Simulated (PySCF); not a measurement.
## Broadened absorption spectrum of [C6H6F3O]+

C6H6F3O (charge +1).
Bonds: F1–C2, C2–F3, C2–F4, C2–O5, O5–C6, C6–C7 (double), C7–C8, C8–C9, C9–C10, C6–C10. Hydrogens: H11 on C7; H12, H13 on C8; H14, H15 on C9; H16 on C10.

Method: TDDFT PBE0/def2-SVPD, vertical, gas phase, core orbitals frozen in the response (PySCF). The structure is a single GFN2-xTB conformer in the gas phase; no vibrational or solvent corrections. Torsions of this conformer, `[F:1][C:2]([F:3])([F:4])[O:5][C:6]1=[CH:7][CH2:8][CH2:9][CH+:10]1`: F1–C2–O5–C6 180°, C2–O5–C6–C7 0°.

Broadening: Gaussians 0.4 eV wide at half height, area fixed by f = 4.319×10⁻⁹ ∫ε dν̃. The width is an assumption, not a result. The curve ends short of the highest state used, and states not computed would add to its high-energy end.

λ (nm), ε (L mol⁻¹ cm⁻¹) and a bar:
```
    219.2         96 
    223.8        137 #
    228.3        165 #
    232.8        140 #
    237.3         85 
    241.8         38 
    246.3         13 
    250.8          3 
    255.3          2 
    259.8          7 
    264.3         35 
    268.8        139 #
    273.3        434 ##
    277.8       1077 #####
    282.3       2172 ##########
    286.9       3659 #################
    291.4       5120 ########################
    295.9       6120 #############################
    300.4       6334 ##############################
    304.9       5747 ###########################
    309.4       4624 ######################
    313.9       3333 ################
    318.4       2174 ##########
    322.9       1293 ######
    327.4        708 ###
    331.9        359 ##
    336.4        170 #
    340.9         75 
    345.4         32 
    350.0         12
```

**Question.** Where are the band maxima, and which computed states make them?

**Answer.** 299 nm (4.14 eV), ε about 6400, made up of S1 (100%); 228 nm (5.43 eV), ε about 170, made up of S2 (94%) (ε in L mol⁻¹ cm⁻¹; maxima over ε = 5, shares over 10%). The states used: S1 4.14 eV (f 0.094); S2 5.41 eV (f 0.0023); S3 5.62 eV (f 0.0003); S4 6.12 eV (f 0.0064); S5 6.17 eV (f 0.0005); S6 6.26 eV (f 0.071).

**Question.** What would ε be at 4.14 eV, the highest of these maxima, with half the width (0.2 eV)?

**Answer.** About 12700 L mol⁻¹ cm⁻¹ against 6360, a factor of about 2.00; a lone state at its own centre would give exactly 2.

**Question.** On this curve, what absorbance would a 10⁻⁵ mol/L sample give at 222 nm over a 1 cm path?

**Answer.** 222 nm is 5.585 eV, where ε is about 120 L mol⁻¹ cm⁻¹, so A = ε c l ≈ 0.0012 (Beer–Lambert, with the gas-phase spectrum and the assumed width).

**Question.** Coming from long wavelengths, where does ε first pass 100 L mol⁻¹ cm⁻¹?

**Answer.** At about 339 nm (3.65 eV), 0.49 eV below S1.

The TDDFT PBE0/def2-SVPD run behind this (16 atoms in its input) needed 2.1 min on one thread (processor not recorded).
